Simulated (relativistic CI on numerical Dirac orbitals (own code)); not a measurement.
## Cm XXXI: computed level list

These numbers are calculated, not measured: Dirac-Coulomb-Breit CI, orbitals from a KLI potential per configuration, a model potential for QED, unscaled Slater integrals (own radial code, finite nucleus).

Configuration list (outside the closed core [Kr] 4d10): 4f¹⁴5s²5p⁴, 4f¹⁴5s5p⁵, 4f¹⁴5s²5p³5d, 4f¹⁴5p⁶, 4f¹⁴5s5p⁴5d, 4f¹⁴5s²5p³5f, 4f¹⁴5s²5p³5g, 4f¹⁴5s5p⁴5f, 4f¹³5s²5p⁵, 4f¹⁴5p⁵5d, 4f¹⁴5s²5p³6s, 4f¹⁴5s5p³5d², 4f¹⁴5s5p⁴5g, 4f¹⁴5s²5p²5d5f, 4f¹⁴5s²5p³6p, 4f¹⁴5p⁵5f, 4f¹³5s²5p⁴5d, 4f¹⁴5p⁵6s, 4f¹⁴5s5p³5d6s, 4f¹⁴5s5p⁴6s, 4f¹⁴5s²5p³6d, 4f¹⁴5s²5p²5f6s, 4f¹⁴5s²5p²5d², 4f¹⁴5s²5p5d³, 4f¹⁴5s5p²5d³, 4f¹⁴5s²5p5d²5f, 4f¹⁴5s²5p5d²5g, 4f¹⁴5s5p²5d²5f, 4f¹⁴5p⁴5d², 4f¹⁴5p³5d³, 4f¹⁴5p³5d²5f, 4f¹⁴5p³5d²5g, 4f¹⁴5s²5p²6s², 4f¹⁴5s²5p5d6s², 4f¹⁴5s5p²5d6s², 4f¹⁴5s²5p5f6s², 4f¹⁴5s²5p5g6s², 4f¹⁴5s5p²5f6s². Double excitations out of closed p, d and f shells are left out; levels of such configurations are missing from the list, as are those of other unlisted configurations, and high levels can miss mixing partners. These lack a partner that the ground configuration has and come out too high: 4f¹³5s²5p⁴5d, 4f¹⁴5s²5p³6s, 4f¹⁴5s5p⁴5g, 4f¹⁴5s²5p³6p, 4f¹⁴5s5p⁴6s.

The lowest level is 4f¹⁴5s²5p⁴ ³P2, with 68 % of that term; Hund's rules for 4f¹⁴5s²5p⁴ give ³P with J = 2, in agreement.

```
No.   Configuration  Term  J   E (eV)   %  Landé g
  1      4f¹⁴5s²5p⁴    ³P  2    0.000  68    1.342
  2      4f¹⁴5s²5p⁴    ¹S  0    6.251  63         
  3      4f¹⁴5s²5p⁴    ³P  1   89.003  99    1.499
  4      4f¹⁴5s²5p⁴    ¹D  2   92.017  68    1.153
  5      5p³(2P°)5d   ³D°  2  114.321  31    1.046
  6      5p³(2P°)5d   ³P°  0  116.176  61         
  7      5p³(2P°)5d   ³D°  1  116.559  31    1.133
  8      5p³(2P°)5d   ³F°  3  116.902  28    1.111
  9      5p³(2P°)5d   ³F°  4  131.349  49    1.261
 10      5p³(2D°)5d   ³D°  2  133.372  32    1.263
 11      5p³(2P°)5d   ³D°  3  141.471  40    1.194
 12      5p³(4S°)5d   ³D°  1  143.634  36    1.052
 13       4f¹⁴5s5p⁵   ³P°  2  167.173  89    1.477
 14       4f¹⁴5s5p⁵   ¹P°  1  175.642  49    1.173
 15      4f¹⁴5s²5p⁴    ³P  0  183.533  63         
 16      5p³(2D°)5d   ³D°  1  200.265  46    0.991
 17      5p³(2D°)5d   ³F°  2  200.296  44    1.039
 18      5p³(4S°)5d   ⁵D°  0  200.601  52         
 19      5p³(2D°)5d   ³F°  3  202.816  32    1.092
 20      5p³(2D°)5d   ³G°  4  205.656  50    1.058
 21      5p³(2P°)5d   ³F°  2  209.500  64    0.828
 22      5p³(2D°)5d   ³D°  3  214.620  51    1.275
 23      5p³(2D°)5d   ³P°  2  215.406  37    1.270
 24      5p³(2D°)5d   ³S°  1  215.954  36    1.467
 25      5p³(4S°)5d   ⁵D°  4  216.543  52    1.302
 26      5p³(4S°)5d   ³D°  3  216.730  48    1.230
 27      5p³(2D°)5d   ³F°  4  220.393  70    1.180
 28      5p³(2P°)5d   ³D°  1  220.828  39    0.976
 29      5p³(2D°)5d   ³G°  5  221.408  99    1.197
 30      5p³(2D°)5d   ¹S°  0  221.539  48         
 31      5p³(2P°)5d   ³D°  1  221.854  39    0.950
 32      5p³(2P°)5d   ³D°  2  227.014  44    1.281
 33      5p³(2P°)5d   ¹F°  3  229.133  36    1.124
 34  5p²(1S)5d²(3F)    ³F  2  231.976  39    0.761
 35      5p³(4S°)5d   ³D°  2  232.266  43    1.083
 36      5p³(2D°)5d   ³S°  1  233.315  32    1.276
 37      5p³(2D°)5d   ¹F°  3  235.771  47    1.080
 38      5p³(2D°)5d   ³P°  2  237.332  39    1.243
 39  5p²(1S)5d²(3P)    ³P  0  238.254  57         
 40  5p²(1S)5d²(3F)    ³F  3  251.153  30    1.090
 41  5p²(1S)5d²(1G)    ¹G  4  253.735  22    1.065
 42  5p²(1S)5d²(3P)    ³P  2  253.766  21    1.184
 43  5p²(1S)5d²(3P)    ³P  1  254.884  34    1.548
 44       4f¹⁴5s5p⁵   ³P°  0  258.137  85         
 45       4f¹⁴5s5p⁵   ³P°  1  265.717  50    1.302
```

Energies count from the lowest computed level; ° marks odd parity. Percentages are summed over parent terms; the parents shown are those of the largest component, closed shells are left out there.

The mean weight of the leading LS term, summed over parents, in these 45 levels is 49 %, and that of the leading jj configuration (from the same eigenvectors) 92 %, so jj coupling describes them better and the LS labels are nominal.

At this charge energies of transitions that change n are usually good to better than 1 %, and those within a shell (Δn = 0) to a few per cent.

LS names give the leading component of a level, which can be under half, so a name can repeat, a term be missing and a line seem to break the LS rules.

The calculation behind this took 30 s of wall time on one thread of Arm Neoverse N1. The host was shared with other jobs, which can slow a run.
